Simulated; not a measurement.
Polarisabilities and homonuclear dispersion coefficients (atomic units). Calculated with a radial shooting solver on a logarithmic mesh with Libxc functionals: scalar-relativistic Kohn-Sham, PBE, spin-polarised, spherical densities, finite nucleus; open shells are filled with parallel spins first; Fermi nuclear charge, rms radius of each element as measured or else 0.836 A^(1/3) + 0.57 fm. Response by self-consistent Sternheimer equations with the Hartree and adiabatic LDA kernel, the relativistic mass of each level held fixed and spin-orbit coupling left out. For heavy and open-shell atoms this level of theory can miss by tens of per cent. "Uncoupled" leaves out the induced potential. Quadrupole and octupole values are given only where no p, d or f shell is open.

[
 {"species": "V", "configuration": "[Ar] 3d3 4s2", "alpha1 (bohr^3)": "86.00", "alpha1, uncoupled": "161.0", "alpha2 (bohr^5)": "-", "alpha3 (bohr^7)": "-", "C6": "912.5", "C8": "-", "recommended alpha1": "87 +/- 10"},
 {"species": "V+", "configuration": "[Ar] 3d4", "alpha1 (bohr^3)": "19.14", "alpha1, uncoupled": "22.93", "alpha2 (bohr^5)": "-", "alpha3 (bohr^7)": "-", "C6": "72.73", "C8": "-", "recommended alpha1": "-"},
 {"species": "V2+", "configuration": "[Ar] 3d3", "alpha1 (bohr^3)": "5.146", "alpha1, uncoupled": "6.284", "alpha2 (bohr^5)": "-", "alpha3 (bohr^7)": "-", "C6": "15.41", "C8": "-", "recommended alpha1": "-"},
 {"species": "V3+", "configuration": "[Ar] 3d2", "alpha1 (bohr^3)": "2.334", "alpha1, uncoupled": "3.119", "alpha2 (bohr^5)": "-", "alpha3 (bohr^7)": "-", "C6": "5.965", "C8": "-", "recommended alpha1": "-"},
 {"species": "V4+", "configuration": "[Ar] 3d1", "alpha1 (bohr^3)": "1.447", "alpha1, uncoupled": "2.128", "alpha2 (bohr^5)": "-", "alpha3 (bohr^7)": "-", "C6": "3.136", "C8": "-", "recommended alpha1": "-"},
 {"species": "V5+", "configuration": "[Ar]", "alpha1 (bohr^3)": "1.079", "alpha1, uncoupled": "1.721", "alpha2 (bohr^5)": "1.147", "alpha3 (bohr^7)": "2.622", "C6": "1.957", "C8": "12.68", "recommended alpha1": "-"},
 {"species": "V6+", "configuration": "[Ne] 3s2 3p5", "alpha1 (bohr^3)": "0.9192", "alpha1, uncoupled": "1.489", "alpha2 (bohr^5)": "-", "alpha3 (bohr^7)": "-", "C6": "1.398", "C8": "-", "recommended alpha1": "-"}
]

Recommended values: Schwerdtfeger and Nagle, table of static dipole polarisabilities (2023 update), measured or computed.

Timing: 7 timed runs behind this needed 0.58 to 1.6 s of wall time each (median 0.89 s), on one thread (processor not recorded).
